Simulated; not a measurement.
```yaml
crystal:
  periodic: [false, false, false]
  atoms:
    - {symbol: Si, position_ang: [-3.058333, -1.506616, -0.904783]}
    - {symbol: Si, position_ang: [-3.198849, 1.132181, 1.127482]}
    - {symbol: Si, position_ang: [0.010134, 1.137246, 0.695178]}
    - {symbol: Si, position_ang: [1.537723, -0.563219, 1.528592]}
    - {symbol: Si, position_ang: [3.821250, 0.471022, -0.305854]}
    - {symbol: Si, position_ang: [-0.085231, -0.799090, -0.933079]}
    - {symbol: Si, position_ang: [0.867287, 1.264951, -1.587274]}
    - {symbol: O, position_ang: [-2.998890, -0.144544, 0.116304]}
    - {symbol: O, position_ang: [3.068121, -0.232007, 1.058604]}
    - {symbol: O, position_ang: [-1.540599, 1.547869, 1.304218]}
    - {symbol: O, position_ang: [0.855609, -1.573971, 0.253116]}
    - {symbol: O, position_ang: [2.307218, 0.972616, -1.126085]}
    - {symbol: O, position_ang: [-1.418644, -1.610454, -1.305265]}
basis:
  gaussian: {orbitals: def2-mTZVP, final_grid: {core_spheres: 1, valence_spheres: 1, degree: 1}}
total_charge: 1
magnetization: {spin_polarized: true, initial_magnetization: 1}
hamiltonian: {xc: {name: wB97M-V}}
accuracy: high
scf: {omitted_lower_state_checks: [starts]}
output: {forces: true}
```

```sh
$ dft run in.yaml --threads 4 --pin off --events-out ev --progress --plain --max-ram 6963MiB
```

**Question.** Does this run fit into the memory that it is given?

**Answer.** No. It has 298 basis functions, and the program plans for 10 GiB where 7 GiB are given.

The run behind this (13 atoms in its input) lasted 29 s of wall time on 4 threads of Arm Neoverse N1. The host was shared with other jobs. The program was a development build.
